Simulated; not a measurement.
Reactions of BFH$_{6}$SiSn, SMILES `F[BH][SnH2][SiH3]`.

Computed with an electronic-structure code on PBE0-D4/def2-TZVP structures; ΔE is electronic, products minus reactants. CBS: MP2 limit from def2 TZ/QZ plus the TZ coupled-cluster correction, frozen cores. This one scheme is used for every species. Double bonds are as drawn, so ΔE can hold a change between cis and trans. Functionals use def2-TZVPP. Elements past krypton have def2 core potentials. For Ge, Se, Sn outer-core shells are correlated without core-valence functions, which leaves a few kJ/mol of doubt a bond. Scalar relativity is left out up to krypton. One conformer a species, not always the lowest.

| reaction | CCSD(T)/CBS(def2) (kJ/mol) |
| --- | --- |
| `F[BH][SnH2][SiH3]` + `[SH][GeH2][Cl]` → `[SiH3][SnH2][Cl]` + `F[BH][GeH2][SH]` | -19 |
| `F[BH][SnH2][SiH3]` + `CC[Se][SiH3]` → `CC[Se]BF` + `[SiH3][SnH2][SiH3]` | -67 |
| `F[BH][SnH2][SiH3]` + `CC[SeH]` → `CC[Se]BF` + `[SiH3][SnH3]` | ? |
| `F[BH][SnH2][SiH3]` + H₂Se → `FB[SeH]` + `[SiH3][SnH3]` | ? |
| `F[BH][SnH2][SiH3]` + `C=C(N)[SiH3]` → `C=C([SiH3])NBF` + `[SiH3][SnH3]` | -150 |
| `F[BH][SnH2][SiH3]` + `CCN` → `C[CH2][SnH2][SiH3]` + `NBF` | -201 |
| `F[BH][SnH2][SiH3]` + `C[SiH](O)O` → `[BH2][SnH2][SiH3]` + `O[SiH](O)CF` | 259 |
| `F[BH][SnH2][SiH3]` + `CC(C)[SiH3]` → `CC([SiH3])BF` + `[CH3][SnH2][SiH3]` | -63 |
| `F[BH][SnH2][SiH3]` + `C/N=C\N` → `N/C=N/BF` + `[CH3][SnH2][SiH3]` | ? |
| `F[BH][SnH2][SiH3]` + `O[SiH2]F` → `FBF` + `O[SiH2][SnH2][SiH3]` | -41 |

Question: Fill in the missing values. (Best estimate.)

Answer: Computed: `F[BH][SnH2][SiH3]` + `CC[SeH]` → `CC[Se]BF` + `[SiH3][SnH3]`: -92.7 kJ/mol; `F[BH][SnH2][SiH3]` + H₂Se → `FB[SeH]` + `[SiH3][SnH3]`: -85.8 kJ/mol; `F[BH][SnH2][SiH3]` + `C/N=C\N` → `N/C=N/BF` + `[CH3][SnH2][SiH3]`: -168.6 kJ/mol.

Largest T1 diagnostic: 0.014, for `N/C=N/BF`.

Wall-clock times of runs on species here (3 to 14 atoms): PBE0-D4/def2-TZVPP single point (27 runs), 0.45 to 5.5 s each on 2 to 4 threads, plus one NVIDIA H100 GPU for one of the runs; PBE0-D4/def2-TZVP vibrational analysis (22 runs), 4.5 s to 3.2 min each on 2 to 4 threads. They ran on various AMD EPYC, Arm Neoverse and Intel Xeon processors (where recorded). Some hosts and some GPUs were shared with other jobs. The program was a development build.
